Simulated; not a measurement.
Reactions of CH5MgNS (`C[S][Mg][NH2]`).

Program: an electronic-structure code. Geometries: PBE0-D4/def2-TZVP. ΔE: electronic, gas phase. CCSD(T)/CBS adds triple-zeta CCSD(T) − MP2 to the extrapolated MP2 energy (def2 sets, frozen cores). This one scheme is used for every species, atoms too. Functionals use def2-TZVPP. Open shells (•) are unrestricted, without spin–orbit coupling. Spin–orbit coupling would lower the free atoms: a little for C, S. For Br, Mg outer-core shells are correlated without core-valence functions, so the limit isn't a true one: a few kJ/mol of doubt a bond, and 10 to 20 or more in all where bonds break to atoms. Scalar relativity is left out up to krypton. One conformer a species, not always the lowest.

```csv
reaction,HF/CBS(def2) (kJ/mol),ωB97M-V (kJ/mol),CCSD(T)/CBS(def2) (kJ/mol)
`C[S][Mg][NH2]` + `[AlH2][SiH2]S` → `C[S][MgH]` + `[NH2][AlH][SiH2]S`,-46,-50,-42
`C[S][Mg][NH2]` + `N[Si]F` → `[NH2][Mg][F]` + `CS[Si]N`,28,10,6
`C[S][Mg][NH2]` + HCl → `C[S][Mg][Cl]` + NH₃,-163,-145,-143
`C[S][Mg][NH2]` + H₂O → `[NH2][Mg][OH]` + CH₃SH,-6,-4,-2
`C[S][Mg][NH2]` → C• + 5 H• + Mg (atom) + N• + S•,2035,2896,2907
`C[S][Mg][NH2]` → `[CH2]` (triplet) + `[NH2][Mg][SH]`,254,404,402
`C[S][Mg][NH2]` + `O[SiH3]` → `C[S][Mg][O][SiH3]` + NH₃,-109,-96,-103
`C[S][Mg][NH2]` + HBr → `[NH2][Mg][Br]` + CH₃SH,-118,-99,-96
`C[S][Mg][NH2]` + `C[SiH](O)O[SiH3]` → `C[S][Mg][O][SiH3]` + `C[SiH](N)O`,-30,-28,-32
`C[S][Mg][NH2]` + `[SiH3]N[SiH3]` → `[NH2][Mg][N]([SiH3])[SiH3]` + CH₃SH,27,21,13
```

Largest T1 diagnostic: 0.014, for `N[Si]F`.

Wall-clock times of runs on species here (2 to 13 atoms): PBE0-D4/def2-TZVPP single point (23 runs), 0.2 to 23 s each on 2 to 4 threads, plus one NVIDIA H100 GPU for one of the runs; PBE0-D4/def2-TZVP vibrational analysis (22 runs), 0.8 s to 4.4 min each on 2 to 4 threads, plus one NVIDIA H100 GPU for 2 of the runs. They ran on various AMD EPYC, Arm Neoverse and Intel Xeon processors (where recorded). Some hosts and some GPUs were shared, so the times are rough. The program was a development build.
